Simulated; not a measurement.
Al(F)2(OH)(NH3) (AlF2H4NO), SMILES N.[OH][Al]([F])[F] (of its parts, which are bonded in the computed structure), neutral, multiplicity 1.

The structure is a stationary point at r2SCAN-D4/def2-SVP. The values are those of a single conformer.

Two levels are set side by side: PBE/def2-SVPD and PBE0/def2-SVPD. Energy differences of separate SCF runs at the same geometry; the states with an electron removed or added have multiplicity 2 and 2. Differences are taken from unrounded values.

```
quantity                            PBE0
---------------------------------  -----
vertical ionisation energy (eV)    11.38
vertical singlet–triplet gap (eV)   7.09
```

Question: What does PBE give, and how far is it from PBE0? (The exact figures need the calculation; the answer reports its results.)

Answer: 
```
quantity                             PBE  PBE minus PBE0
---------------------------------  -----  --------------
vertical ionisation energy (eV)    10.84           -0.54
vertical singlet–triplet gap (eV)   6.61           -0.48
```
